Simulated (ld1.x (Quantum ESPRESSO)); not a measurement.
**Pseudopotential generation for thulium: PAW, PBE, scalar-relativistic.**

The input file (ld1.x (Quantum ESPRESSO) 7.5):

```
&input
   title='Tm', zed=69., rel=1, dft='PBE', iswitch=3,
   config='[Xe] 4f13 5d0 6s2 6p0',
   nld=4, rlderiv=3.85, eminld=-6.0, emaxld=5.0, deld=0.02
 /
 &inputp
   pseudotype=3, lpaw=.true., tm=.true., lloc=-2, rcloc=2.35,
   nlcc=.true., new_core_ps=.true.,
   which_augfun='BESSEL', rmatch_augfun=1.05,
   file_pseudopw='Tm.UPF', file_wfcaegen='ae.wfc', file_wfcncgen='nc.wfc', file_beta='beta', file_chi='chi', file_wfcusgen='us.wfc'
 /
8
5S  1  0   2.00   0.00  1.60  1.75  0.0
6S  2  0   2.00   0.00  1.60  1.75  0.0
5P  2  1   6.00   0.00  2.35  2.90  0.0
6P  3  1   0.00   0.00  2.35  2.90  0.0
5D  3  2   0.00   0.00  2.90  3.55  0.0
5D  3  2   0.00   2.75  2.90  3.55  0.0
4F  4  3  13.00   0.00  1.05  1.40  0.0
4F  4  3   0.00   5.00  1.05  1.40  0.0
 &test
   configts(1)='4f13 5s2 5p6 5d0 6s2 6p0'
 /
```

Command:

```bash
ld1.x < Tm.in > Tm.out
```

The program printed (shortened: banner, matrices, multipoles, cross overlaps and the repeated all-electron block are left out):

```
Program LD1 v.7.5
     --------------------------- All-electron run ----------------------------

     Tm
     scalar relativistic calculation

     atomic number is 69.00
     dft =PBE   lsd =0 sic =0 latt =0  beta=0.20 tr2=1.0E-14
     Exchange-correlation= PBE
                           (   1   4   3   4   0   0   0)
     mesh =1269 r(mesh) = 101.07810 a.u. xmin = -7.00 dx = 0.01250
     1 Ry =  13.60569312 eV, c = 137.03599908

     n l     nl                  e(Ry)          e(Ha)          e(eV)
     1 0     1S 1( 2.00)     -4357.8710     -2178.9355    -59291.8555
     2 0     2S 1( 2.00)      -735.2324      -367.6162    -10003.3462
     2 1     2P 1( 6.00)      -649.0993      -324.5496     -8831.4458
     3 0     3S 1( 2.00)      -165.2394       -82.6197     -2248.1968
     3 1     3P 1( 6.00)      -139.1623       -69.5812     -1893.3997
     4 0     4S 1( 2.00)       -32.5497       -16.2749      -442.8614
     4 1     4P 1( 6.00)       -23.9831       -11.9915      -326.3060
     3 2     3D 1(10.00)      -106.9927       -53.4964     -1455.7104
     5 0     5S 1( 2.00)        -3.9229        -1.9615       -53.3744
     5 1     5P 1( 6.00)        -1.9771        -0.9886       -26.9003
     4 2     4D 1(10.00)       -12.6128        -6.3064      -171.6056
     4 3     4F 1(13.00)        -0.2272        -0.1136        -3.0906
     5 2     5D 1( 0.00)        -0.0579        -0.0290        -0.7884
     6 0     6S 1( 2.00)        -0.2847        -0.1424        -3.8741
     6 1     6P 1( 0.00)        -0.0823        -0.0411        -1.1196

     final scf error:  8.8E-15 reached in  29 iterations

     Etot =  -27134.947358 Ry,  -13567.473679 Ha, -369189.766667 eV

     Ekin =   29498.065845 Ry,   14749.032923 Ha,  401341.631609 eV
     Encl =  -66698.679213 Ry,  -33349.339606 Ha, -907481.761078 eV
     Eh   =   10635.946522 Ry,    5317.973261 Ha,  144709.424448 eV
     Exc  =    -570.280512 Ry,    -285.140256 Ha,   -7759.061647 eV

     normalization and overlap integrals

     s(1S/1S) =  1.000000  <r> =   0.0200  <r2> =    0.0005  r(max) =   0.0126
     s(2S/2S) =  1.000000  <r> =   0.0849  <r2> =    0.0085  r(max) =   0.0718
     s(2P/2P) =  1.000000  <r> =   0.0754  <r2> =    0.0069  r(max) =   0.0588
     s(3S/3S) =  1.000000  <r> =   0.2209  <r2> =    0.0558  r(max) =   0.2026
     s(3P/3P) =  1.000000  <r> =   0.2203  <r2> =    0.0562  r(max) =   0.2001
     s(4S/4S) =  1.000000  <r> =   0.4978  <r2> =    0.2798  r(max) =   0.4623
     s(4P/4P) =  1.000000  <r> =   0.5284  <r2> =    0.3178  r(max) =   0.4860
     s(3D/3D) =  1.000000  <r> =   0.1999  <r2> =    0.0469  r(max) =   0.1638
     s(5S/5S) =  1.000000  <r> =   1.2303  <r2> =    1.7071  r(max) =   1.0952
     s(5P/5P) =  1.000000  <r> =   1.4735  <r2> =    2.4818  r(max) =   1.2566
     s(4D/4D) =  1.000000  <r> =   0.5716  <r2> =    0.3795  r(max) =   0.4983
     s(4F/4F) =  1.000001  <r> =   0.8112  <r2> =    0.9293  r(max) =   0.4983
     s(5D/5D) =  1.000000  <r> =   3.7898  <r2> =   19.1453  r(max) =   2.1242
     s(6S/6S) =  1.000000  <r> =   3.9716  <r2> =   18.0393  r(max) =   3.3314
     s(6P/6P) =  1.000000  <r> =   5.8760  <r2> =   40.1292  r(max) =   4.6688

     ------------------------ End of All-electron run ------------------------

     --------------------- Generating PAW atomic setup --------------------

      Generating local potential from pseudized AE potential:
      Matching radius rcloc =   2.3500
      Enforcing V''(0)=0 (lloc=-2)

      Local pseudo, rcloc= 2.377 Estimated cut-off energy=     5.71 Ry

      Computing core charge for nlcc:

       r > 0.64 : true rho core
      Core charge pseudized with two Bessel functions
      Integrated core pseudo-charge :  27.01
      Wfc-us  5S rcutus= 1.761  Estimated cut-off energy=    17.17 Ry
      Wfc-us  6S rcutus= 1.761  Estimated cut-off energy=    32.96 Ry
      Wfc-us  5P rcutus= 2.903  Estimated cut-off energy=    10.44 Ry
      Wfc-us  6P rcutus= 2.903  Estimated cut-off energy=    19.63 Ry
      Wfc-us  5D rcutus= 3.546  Estimated cut-off energy=     9.00 Ry
      Wfc-us  5D rcutus= 3.546  Estimated cut-off energy=    10.99 Ry
      Wfc-us  4F rcutus= 1.406  Estimated cut-off energy=    80.66 Ry
      Wfc-us  4F rcutus= 1.406  Estimated cut-off energy=    72.91 Ry

     Required augmentation: BESSEL   radius:    1.050000
     Suggested rho cutoff for augmentation: 138.94 Ry

     Estimated PAW energy = -946.593023 Ryd

     ------------------- End of pseudopotential generation -------------------

     Computing logarithmic derivative in   3.84650
     Computing logarithmic derivative in   3.84650
     Computing the partial wave expansion
     R is outside the sphere for l=    0 j= 0.00
     R is outside the sphere for l=    0 j= 0.00
     R is outside the sphere for l=    1 j= 0.00
     R is outside the sphere for l=    1 j= 0.00
     R is outside the sphere for l=    2 j= 0.00
     R is outside the sphere for l=    2 j= 0.00
     R is outside the sphere for l=    3 j= 0.00
     R is outside the sphere for l=    3 j= 0.00

     ---------------------- Testing the pseudopotential ----------------------

     Tm
     scalar relativistic calculation

     atomic number is 69.00   valence charge is 23.00
     dft = SLA  PW   PBX  PBC   lsd =0 sic =0 latt =0  beta=0.20 tr2=1.0E-14
     mesh =1269 r(mesh) = 101.07810 xmin = -7.00 dx = 0.01250

     n l     nl             e AE (Ry)        e PS (Ry)    De AE-PS (Ry)
     4 3     4F   1(13.00)       -0.22716       -0.22742        0.00026
     1 0     5S   1( 2.00)       -3.92295       -3.92317        0.00023
     2 1     5P   1( 6.00)       -1.97713       -1.97731        0.00018
     3 2     5D   1( 0.00)       -0.05795       -0.05804        0.00010
     2 0     6S   1( 2.00)       -0.28474       -0.28482        0.00008
     3 1     6P   1( 0.00)       -0.08229       -0.08235        0.00007

     eps = 7.4E-15  iter = 12

     Etot =  -27134.947358 Ry,  -13567.473679 Ha, -369189.766667 eV
     Etotps =  -946.593041 Ry,    -473.296520 Ha,  -12879.054422 eV

     Ekin =     801.440972 Ry,     400.720486 Ha,   10904.159927 eV
     Encl =   -1602.041543 Ry,    -801.020771 Ha,  -21796.885603 eV
     Ehrt =     424.287674 Ry,     212.143837 Ha,    5772.727887 eV
     Ecxc =    -570.280144 Ry,    -285.140072 Ha,   -7759.056632 eV
     (Ecc =    -113.434505 Ry,     -56.717252 Ha,   -1543.355062 eV)

     ---------------------- End of pseudopotential test ----------------------
```

Generation and configuration tests took about 1.9 s on one core of a shared server CPU.

Transferability test of the new file with ld1.x, input:

```
&input
   title='Tm', zed=69., rel=1, dft='PBE', iswitch=2,
   config='[Xe] 4f13 5d0 6s2 6p0'
 /
 &test
   file_pseudo='Tm.UPF', nconf=8,
   configts(1)='4f13 5s2 5p6 5d0 6s2 6p0',
   configts(2)='4f13 5s2 5p6 5d0 6s1 6p0',
   configts(3)='4f13 5s2 5p6 5d0 6s0 6p0',
   configts(4)='4f12 5s2 5p6 5d0 6s0 6p0',
   configts(5)='4f13 5s2 5p6 5d0 6s1.5 6p0',
   configts(6)='4f13 5s2 5p6 5d0 6s0 6p1',
   configts(7)='4f13 5s2 5p6 5d1 6s0 6p0',
   configts(8)='4f14 5s2 5p6 5d0 6s0 6p0'
 /
```

```bash
ld1.x < Tm.test.in > Tm.test.out
```

Pseudopotential blocks of its output, shortened (energy terms left out):

```
     ---------------------- Testing the pseudopotential ----------------------

     n l     nl             e AE (Ry)        e PS (Ry)    De AE-PS (Ry)
     4 3     4F   1(13.00)       -0.22716       -0.22742        0.00026
     1 0     5S   1( 2.00)       -3.92295       -3.92317        0.00023
     2 1     5P   1( 6.00)       -1.97713       -1.97731        0.00018
     3 2     5D   1( 0.00)       -0.05795       -0.05804        0.00010
     2 0     6S   1( 2.00)       -0.28474       -0.28482        0.00008
     3 1     6P   1( 0.00)       -0.08229       -0.08235        0.00007

     eps = 7.6E-15  iter = 12

     Etot =  -27134.947358 Ry,  -13567.473679 Ha, -369189.766667 eV
     Etotps =  -946.593040 Ry,    -473.296520 Ha,  -12879.054421 eV

     ---------------------- End of pseudopotential test ----------------------

          ---------------------- Testing the pseudopotential ----------------------

     n l     nl             e AE (Ry)        e PS (Ry)    De AE-PS (Ry)
     4 3     4F   1(13.00)       -0.71642       -0.71618       -0.00024
     1 0     5S   1( 2.00)       -4.41771       -4.41805        0.00034
     2 1     5P   1( 6.00)       -2.47088       -2.47155        0.00067
     3 2     5D   1( 0.00)       -0.48238       -0.48266        0.00028
     2 0     6S   1( 1.00)       -0.67366       -0.67357       -0.00009
     3 1     6P   1( 0.00)       -0.40459       -0.40437       -0.00022

     eps = 2.4E-15  iter = 15

     Etot =  -27134.472786 Ry,  -13567.236393 Ha, -369183.309784 eV
     Etotps =  -946.118315 Ry,    -473.059158 Ha,  -12872.595456 eV
     dEtot_ae =       0.474572 Ry
     dEtot_ps =       0.474725 Ry,   Delta E=      -0.000153 Ry

     ---------------------- End of pseudopotential test ----------------------

          ---------------------- Testing the pseudopotential ----------------------

     n l     nl             e AE (Ry)        e PS (Ry)    De AE-PS (Ry)
     4 3     4F   1(13.00)       -1.29020       -1.28948       -0.00072
     1 0     5S   1( 2.00)       -4.99841       -4.99953        0.00111
     2 1     5P   1( 6.00)       -3.04736       -3.04912        0.00176
     3 2     5D   1( 0.00)       -0.98717       -0.98798        0.00081
     2 0     6S   1( 0.00)       -1.10751       -1.10791        0.00040
     3 1     6P   1( 0.00)       -0.76244       -0.76209       -0.00035

     eps = 7.6E-15  iter = 19

     Etot =  -27133.583487 Ry,  -13566.791744 Ha, -369171.210254 eV
     Etotps =  -945.228643 Ry,    -472.614321 Ha,  -12860.490845 eV
     dEtot_ae =       1.363871 Ry
     dEtot_ps =       1.364398 Ry,   Delta E=      -0.000526 Ry

     ---------------------- End of pseudopotential test ----------------------
```

The test run then stopped with an error in new_paw_hamiltonian: “negative rho”.
